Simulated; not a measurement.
Am1.75+, configuration [Hg] 5f(up 3.5, down 3.5) 7s(up 0.5, down 0.5) 6p(up 3, down 2.25) (fractional occupations, a model configuration).

All-electron calculation, scalar-relativistic Kohn-Sham, LDA (Slater exchange, Perdew-Wang correlation), spin-polarised, spherical densities, finite nucleus; Fermi nuclear charge, rms radius 5.9048 fm. Program: a radial shooting solver on a logarithmic mesh with Libxc functionals.

Energy parts (Ry):
| part | energy |
|---|---|
| total | -60700.1968 |
| kinetic | 72250.4901 |
| electron-nucleus | -154391.3534 |
| Hartree | 22410.7221 |
| exchange-correlation | -970.0556 |

Orbitals (lengths in bohr, moments of r in powers of bohr; <r^-3> diverges for s and p1/2; r(max) is where P^2 peaks):
orbital  occ.  eigenvalue (Ry)  <r^-3>    r(max)
1s up       1        -9211.108       -  0.007670
1s down     1        -9211.105       -  0.007670
2s up       1        -1744.800       -   0.04599
2s down     1        -1744.799       -   0.04599
2p up       3        -1434.707   54460   0.03963
2p down     3        -1434.705   54460   0.03963
3s up       1        -445.8443       -    0.1304
3s down     1        -445.8429       -    0.1304
3p up       3        -360.3924   13370    0.1339
3p down     3        -360.3908   13370    0.1339
3d up       5        -289.5138    1444    0.1096
3d down     5        -289.5122    1444    0.1096
4s up       1        -116.3980       -    0.2898
4s down     1        -116.3957       -    0.2898
4p up       3        -88.50058    3579    0.3112
4p down     3        -88.49811    3579    0.3112
4d up       5        -61.58878   354.3    0.3139
4d down     5        -61.58614   354.4    0.3139
4f up       7        -33.50628   80.33    0.2706
4f down     7        -33.50367   80.33    0.2706
5s up       1        -26.99877       -    0.5964
5s down     1        -26.99364       -    0.5964
5p up       3        -18.19670   884.2    0.6642
5p down     3        -18.19121   884.3    0.6642
5d up       5         -9.26665   71.99    0.7470
5d down     5         -9.25833   72.06    0.7469
5f up     3.5         -1.28191   7.451    0.9577
5f down   3.5         -1.26067   7.500    0.9557
6s up       1         -4.84431       -     1.263
6s down     1         -4.81390       -     1.262
6p up       3         -2.76700   138.7     1.519
6p down  2.25         -2.73398   138.6     1.519
7s up     0.5         -1.09034       -     3.049
7s down   0.5         -1.08202       -     3.064

The highest occupied level is 7s down at -14.722 eV. Spin moment in Bohr magnetons: 0.75.

Timing: the calculation behind this needed 0.29 s on one thread (processor not recorded).
